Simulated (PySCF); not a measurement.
**Gas-phase XPS of GeCl3(pyrrolidide), computed**

Species: GeCl3(pyrrolidide), C4H8Cl3GeN.
Z-matrix (Å and degrees, PBE0-D3(BJ)/def2-SVP geometry), rows numbered from 1:
```
Ge
Cl  1  2.1499
Cl  1  2.1362  2  107.08
Cl  1  2.1374  2  106.66  3  -118.83
N   1  1.7814  2  113.72  3   120.82
C   5  1.4619  1  122.56  2    76.88
C   6  1.5254  5  103.14  1   179.01
C   7  1.5253  6  102.87  5    32.49
C   5  1.4628  1  123.97  2   -89.14
H   6  1.1018  5  111.34  1    57.95
H   6  1.1072  5  111.77  1   -62.16
H   7  1.1020  6  109.99  5   -84.91
H   7  1.0993  6  112.40  5   154.88
H   8  1.1022  7  109.94  6    77.39
H   8  1.0994  7  113.70  6  -161.60
H   9  1.1021  5  112.36  1    35.00
H   9  1.1058  5  110.88  1   -84.80
```

Computed, not measured: PySCF, delta-SCF UKS SCAN, pcX-2 on the ionised atom, pcseg-1 elsewhere, spin-free X2C. Vertical ΔSCF values, vacuum level as zero.

Task: Give the core binding energies atom by atom.

Result: 
| atom(s) | bonded to | level | binding energy (eV) | 2p1/2 (eV) | above the level's lowest (eV) | count |
| --- | --- | --- | --- | --- | --- | --- |
| Cl2/Cl3/Cl4 | Ge | Cl 2p3/2 | 205.63 | 207.28 | 0.00 | 3 |
| C7/C8 | 2 C and 2 H | C 1s | 291.00 | – | 0.00 | 2 |
| C6/C9 | N, C and 2 H | C 1s | 291.76 | – | +0.76 | 2 |
| N5 | 2 C and Ge | N 1s | 404.72 | – | 0.00 | 1 |
| Cl2/Cl3/Cl4 | Ge | Cl 1s | 2828.21 | – | 0.00 | 3 |

The listed C 1s values span 0.76 eV, from C7/C8 (bonded to 2 C and 2 H) to C6/C9 (bonded to N, C and 2 H).

Task: Which effective nuclear charge Zeff reproduces each element's mean 1s value in the hydrogen-like formula E = 13.606 eV × Zeff²?

Result: C (Z = 6): mean 291.4 eV, Zeff = 4.63, Z − Zeff = 1.37; N (Z = 7): mean 404.7 eV, Zeff = 5.45, Z − Zeff = 1.55; Cl (Z = 17): mean 2828.2 eV, Zeff = 14.42, Z − Zeff = 2.58. Means run over the listed sites, weighted by atom count.

Task: What is the longest wavelength that can ionise C 1s of C6/C9 vertically?

Result: λ = hc/E = 12398.42 eV Å / 291.76 eV = 42.495 Å.

One atom of each set of topologically equivalent atoms was ionised and stands for the set; in this conformer not all members are related by symmetry, and their own values weren't computed. 2p3/2 and 2p1/2 are the ΔSCF energy of one spin-free 2p hole plus the eigenvalues of a spin–orbit and ligand-field matrix of the shell. 2p1/2 minus 2p3/2 (ligand field included): Cl 1.65 eV. No level of germanium is listed. One conformer (not necessarily the lowest) at the PBE0-D3(BJ)/def2-SVP geometry, without solvent, vibrations or thermal averaging.

The run took 1.7 min wall, 4.1 min CPU on Intel Xeon Platinum 8259CL at 2.50 GHz, 2 threads, shared host with 32 logical CPUs at a one-minute load of 29, and the process peaked at 1.0 GiB of memory.
